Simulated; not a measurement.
Problem. Neutral seaborgium, 106 electrons, occupied as [Rn] 5f14 6d4 7s2. Calculated with a radial shooting solver on a logarithmic mesh with Libxc functionals: scalar-relativistic Kohn-Sham, PBE, spin-unpolarised, spherical densities, finite nucleus; Fermi nuclear charge, rms radius 5.97 fm (estimated from 0.836 A^(1/3) + 0.57 fm); hard spherical wall at 10 bohr. Some entries of the table are withheld. Estimate them.

orbital  occ.  eigenvalue (eV)  r(max) (bohr)
1s          2        -165700.6       0.006076
2s          2        -32844.66        0.03813
2p          6        -25602.33        0.03432
3s          2        -8658.208         0.1094
3p          6        -6707.950         0.1161
3d         10        -5379.756        0.09577
4s          2        -2388.258         0.2424
4p          6              (1)         0.2667
4d         10              (2)         0.2692
4f         14              (3)         0.2283
5s          2        -578.7407         0.4875
5p          6        -372.0136         0.5516
5d         10        -193.2475         0.6104
6s          2         -90.5048         0.9978
6p          6         -40.2907          1.218
5f         14         -29.6912         0.7032
7s          2          -6.8182            (4)
6d          4          -3.6508          1.739
7p          0          -0.9986          3.880
7d          0           2.9547          6.444
6f          0           4.6518          6.594

Solution. 
(1) 4p eigenvalue (eV): -1755.426
(2) 4d eigenvalue (eV): -1249.241
(3) 4f eigenvalue (eV): -757.7872
(4) 7s r(max) (bohr): 2.533

Timing: the run behind this took 0.21 s of wall time on one thread (processor not recorded).
